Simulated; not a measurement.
Results of a calculation; reference values are marked as such.
Species: neutral calcium. Configuration: [Ar] 4s2 (the NIST ground configuration). Level of theory: non-relativistic Kohn-Sham, exchange-only B88, spin-polarised, spherical densities, point nucleus (a radial shooting solver on a logarithmic mesh with Libxc functionals).

Unscreened Slater integrals over Kohn-Sham orbitals (eV). They are taken over the spin-up orbitals.

integral     value
F0(4s,4s)   5.9783
F0(4s,3p)   7.7541
G1(4s,3p)  0.45218
F0(4s,3s)   7.8068
G0(4s,3s)  0.30372
F0(4s,2p)   8.2509
G1(4s,2p)  0.14726
F0(3p,3p)   19.311
F2(3p,3p)   9.6640
F0(3p,3s)   20.141
G1(3p,3s)   13.356
F0(3p,2p)   26.385
F2(3p,2p)   4.8462
G0(3p,2p)   1.9053
G2(3p,2p)   1.9521
F0(3s,3s)   21.084
F0(3s,2p)   28.094
G1(3s,2p)   2.2056
F0(2p,2p)   75.779
F2(2p,2p)   35.430

Time and hardware: the calculation behind this took 0.23 s (wall time) on one thread (processor not recorded).
